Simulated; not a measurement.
Program: an electronic-structure code.

Input:

```yaml
crystal:
  lattice:
    - [7.67918, 0.0, 0.0]
    - [0.0, 7.67918, 0.0]
    - [0.0, 0.0, 20.219735]
  atoms:
    - { symbol: H, position: [0.409392, 0.0, 0.0494566] }
    - { symbol: H, position: [0.090608, 0.0, 0.0494566] }
    - { symbol: H, position: [0.909392, 0.0, 0.0494566] }
    - { symbol: H, position: [0.590608, 0.0, 0.0494566] }
    - { symbol: H, position: [0.409392, 0.5, 0.0494566] }
    - { symbol: H, position: [0.090608, 0.5, 0.0494566] }
    - { symbol: H, position: [0.909392, 0.5, 0.0494566] }
    - { symbol: H, position: [0.590608, 0.5, 0.0494566] }
    - { symbol: Si, position: [0.25, 0.0, 0.0922613] }
    - { symbol: Si, position: [0.75, 0.0, 0.0922613] }
    - { symbol: Si, position: [0.25, 0.5, 0.0922613] }
    - { symbol: Si, position: [0.75, 0.5, 0.0922613] }
    - { symbol: Si, position: [0.25034538, 0.25000695, 0.15612569] }
    - { symbol: Si, position: [0.75038339, 0.25000159, 0.15611587] }
    - { symbol: Si, position: [0.25016461, 0.75000727, 0.1613417] }
    - { symbol: Si, position: [0.75016972, 0.75000726, 0.16133944] }
    - { symbol: Si, position: [0.0003929, 0.25000184, 0.22092258] }
    - { symbol: Si, position: [0.50041385, 0.25006148, 0.220898] }
    - { symbol: Si, position: [0.00020191, 0.75003372, 0.2303576] }
    - { symbol: Si, position: [0.50021421, 0.75003827, 0.23035243] }
    - { symbol: Si, position: [0.00040783, 0.01023898, 0.29292122] }
    - { symbol: Si, position: [0.50042504, 0.01029349, 0.29287634] }
    - { symbol: Si, position: [0.00022114, 0.48980306, 0.29289534] }
    - { symbol: Si, position: [0.50026456, 0.48981486, 0.29289528] }
    - { symbol: Si, position: [0.25053113, 0.09219383, 0.35226662] }
    - { symbol: Si, position: [0.75045809, 0.09214265, 0.35228378] }
    - { symbol: Si, position: [0.25025136, 0.40794982, 0.35225978] }
    - { symbol: Si, position: [0.75025446, 0.40790713, 0.35228765] }
    - { symbol: Cl, position: [0.75146646, 0.00122834, 0.44873924] }
    - { symbol: Cl, position: [0.25025392, 0.4987734, 0.44872708] }
    - { symbol: Cl, position: [0.75026925, 0.49868008, 0.44876122] }
    - { symbol: Cl, position: [0.25183785, 0.00146379, 0.44875263] }
basis:
  ecutwfc: 420.0
kpoints:
  mp_grid: { grid: [2, 2, 1] }
hamiltonian:
  xc: pbe
  dispersion: d3bj
  pseudopotentials: { kind: paw, paw: { folder: soft_1 } }
scf:
  occupations: { method: fermi_dirac, width: 0.05 }
  lower_state_search: "off"
neb:
  images: 5
  f_tol: 0.05
  initial_path: linear
  max_iterations: 27
  constraints: [{ sites: [0, 1, 2, 3, 4, 5, 6, 7, 8, 9, 10, 11] }]
  final_atoms:
    - { symbol: H, position: [0.40939201, 0.0, 0.04945663] }
    - { symbol: H, position: [0.09060797, 0.0, 0.04945663] }
    - { symbol: H, position: [0.90939198, 0.0, 0.04945663] }
    - { symbol: H, position: [0.59060795, 0.0, 0.04945663] }
    - { symbol: H, position: [0.40939201, 0.49999998, 0.04945663] }
    - { symbol: H, position: [0.09060797, 0.49999998, 0.04945663] }
    - { symbol: H, position: [0.90939198, 0.49999998, 0.04945663] }
    - { symbol: H, position: [0.59060795, 0.49999998, 0.04945663] }
    - { symbol: Si, position: [0.24999999, 0.0, 0.09226135] }
    - { symbol: Si, position: [0.74999997, 0.0, 0.09226135] }
    - { symbol: Si, position: [0.24999999, 0.49999998, 0.09226135] }
    - { symbol: Si, position: [0.74999997, 0.49999998, 0.09226135] }
    - { symbol: Si, position: [0.24992258, 0.24999863, 0.15613009] }
    - { symbol: Si, position: [0.74990534, 0.24998975, 0.15611224] }
    - { symbol: Si, position: [0.25000907, 0.75000181, 0.16135276] }
    - { symbol: Si, position: [0.7500259, 0.75005085, 0.16133868] }
    - { symbol: Si, position: [-0.00010667, 0.25000588, 0.22091038] }
    - { symbol: Si, position: [0.49996163, 0.24998733, 0.22091477] }
    - { symbol: Si, position: [1.336e-05, 0.75009082, 0.23037623] }
    - { symbol: Si, position: [0.50005633, 0.75007316, 0.23035293] }
    - { symbol: Si, position: [0.00021901, 0.01032502, 0.29294619] }
    - { symbol: Si, position: [0.500091, 0.01028241, 0.29292347] }
    - { symbol: Si, position: [5.828e-05, 0.48980844, 0.29287109] }
    - { symbol: Si, position: [0.50015763, 0.48981173, 0.29286077] }
    - { symbol: Si, position: [0.25023809, 0.09235781, 0.35234187] }
    - { symbol: Si, position: [0.75014491, 0.09209733, 0.35226894] }
    - { symbol: Si, position: [0.25013825, 0.40813182, 0.35221133] }
    - { symbol: Si, position: [0.75012198, 0.4078351, 0.3522754] }
    - { symbol: Cl, position: [0.75012981, 0.00108185, 0.44871536] }
    - { symbol: Cl, position: [0.25004643, 0.49927724, 0.44864353] }
    - { symbol: Cl, position: [0.7500001, 0.49856436, 0.44875224] }
    - { symbol: Cl, position: [1.25058503, 0.00193612, 0.44893985] }
  order_check: true
```

Run as:

```bash
$ dft run input.yaml --threads 2 --pin off --max-ram 5120MiB --backend cpu --events-out ev --progress --plain --runs-dir out
```

**Question.** What happens?

**Answer.** The program refused the input.

```
Error: 4 input errors — fix all and re-run
  1. invalid value for `neb.final_atoms`: atom 8 component z is constrained but differs between the endpoints (Δ = 1.011e-6 Å) — what is held must be identical in both
  2. invalid value for `neb.final_atoms`: atom 9 component z is constrained but differs between the endpoints (Δ = 1.011e-6 Å) — what is held must be identical in both
  3. invalid value for `neb.final_atoms`: atom 10 component z is constrained but differs between the endpoints (Δ = 1.011e-6 Å) — what is held must be identical in both
  4. invalid value for `neb.final_atoms`: atom 11 component z is constrained but differs between the endpoints (Δ = 1.011e-6 Å) — what is held must be identical in both
```
